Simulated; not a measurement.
Tc3+, 40 electrons, occupied as [Kr] 4d4 (the NIST ground configuration). Method: scalar-relativistic Kohn-Sham, HCTH/407, spin-polarised, spherical densities, point nucleus; open shells are filled with parallel spins first (spin-orbit coupling, left out, can overturn this in heavy ions); computed with a radial shooting solver on a logarithmic mesh with Libxc functionals.

Normalised radial functions P(r) = r R(r), r in bohr:

| r | 3d up | 3d down | 4p up |
|---|---|---|---|
| 0.001999 | 0.0000 | 0.0000 | 0.0019 |
| 0.00229 | 0.0000 | 0.0000 | 0.0024 |
| 0.002603 | 0.0000 | 0.0000 | 0.0030 |
| 0.002982 | 0.0001 | 0.0001 | 0.0038 |
| 0.003417 | 0.0001 | 0.0001 | 0.0049 |
| 0.003914 | 0.0001 | 0.0001 | 0.0062 |
| 0.004449 | 0.0002 | 0.0002 | 0.0078 |
| 0.005097 | 0.0003 | 0.0003 | 0.0099 |
| 0.005839 | 0.0004 | 0.0004 | 0.0127 |
| 0.006637 | 0.0006 | 0.0006 | 0.0159 |
| 0.007604 | 0.0008 | 0.0008 | 0.0202 |
| 0.008711 | 0.0012 | 0.0012 | 0.0255 |
| 0.009981 | 0.0018 | 0.0018 | 0.0323 |
| 0.01134 | 0.0026 | 0.0026 | 0.0401 |
| 0.013 | 0.0037 | 0.0037 | 0.0502 |
| 0.01489 | 0.0054 | 0.0054 | 0.0627 |
| 0.01706 | 0.0078 | 0.0078 | 0.0778 |
| 0.01939 | 0.0111 | 0.0111 | 0.0948 |
| 0.02221 | 0.0159 | 0.0159 | 0.1160 |
| 0.02545 | 0.0228 | 0.0228 | 0.1407 |
| 0.02916 | 0.0324 | 0.0324 | 0.1689 |
| 0.03314 | 0.0449 | 0.0449 | 0.1983 |
| 0.03796 | 0.0631 | 0.0631 | 0.2319 |
| 0.04349 | 0.0878 | 0.0878 | 0.2666 |
| 0.04943 | 0.1189 | 0.1189 | 0.2985 |
| 0.05664 | 0.1624 | 0.1623 | 0.3286 |
| 0.06489 | 0.2191 | 0.2191 | 0.3510 |
| 0.07434 | 0.2918 | 0.2917 | 0.3610 |
| 0.08449 | 0.3768 | 0.3767 | 0.3542 |
| 0.0968 | 0.4865 | 0.4863 | 0.3246 |
| 0.1109 | 0.6165 | 0.6163 | 0.2675 |
| 0.1271 | 0.7654 | 0.7651 | 0.1803 |
| 0.1444 | 0.9190 | 0.9186 | 0.0717 |
| 0.1654 | 1.0892 | 1.0887 | -0.0666 |
| 0.1895 | 1.2560 | 1.2555 | -0.2172 |
| 0.2154 | 1.3977 | 1.3971 | -0.3548 |
| 0.2468 | 1.5169 | 1.5165 | -0.4762 |
| 0.2828 | 1.5887 | 1.5885 | -0.5489 |
| 0.324 | 1.6007 | 1.6009 | -0.5520 |
| 0.3682 | 1.5517 | 1.5522 | -0.4790 |
| 0.4218 | 1.4365 | 1.4374 | -0.3186 |
| 0.4833 | 1.2657 | 1.2670 | -0.0848 |
| 0.5537 | 1.0565 | 1.0577 | 0.1965 |
| 0.6293 | 0.8446 | 0.8451 | 0.4719 |
| 0.721 | 0.6260 | 0.6255 | 0.7371 |
| 0.826 | 0.4329 | 0.4314 | 0.9381 |
| 0.9464 | 0.2770 | 0.2750 | 1.0470 |
| 1.076 | 0.1680 | 0.1660 | 1.0557 |
| 1.232 | 0.0897 | 0.0882 | 0.9737 |
| 1.412 | 0.0429 | 0.0419 | 0.8231 |
| 1.605 | 0.0192 | 0.0185 | 0.6495 |
| 1.838 | 0.0071 | 0.0068 | 0.4628 |
| 2.106 | 0.0023 | 0.0021 | 0.2994 |
| 2.413 | 0.0006 | 0.0006 | 0.1739 |
| 2.743 | 0.0001 | 0.0001 | 0.0936 |
| 3.142 | 0.0000 | 0.0000 | 0.0429 |
| 3.6 | 0.0000 | 0.0000 | 0.0173 |
| 4.124 | 0.0000 | 0.0000 | 0.0060 |
| 4.687 | 0.0000 | 0.0000 | 0.0019 |
| 5.37 | 0.0000 | 0.0000 | 0.0004 |

3d up: eigenvalue -283.37 eV, 0 radial nodes, <r> = 0.398 bohr, 90 % of the charge inside 0.634 bohr. 3d down: eigenvalue -282.79 eV, 0 radial nodes, <r> = 0.398 bohr, 90 % of the charge inside 0.633 bohr. 4p up: eigenvalue -77.443 eV, 2 radial nodes at r = 0.155, 0.504 bohr, <r> = 1.16 bohr, 90 % of the charge inside 1.70 bohr.

The run behind this took 0.27 s of wall time on one thread (processor not recorded).
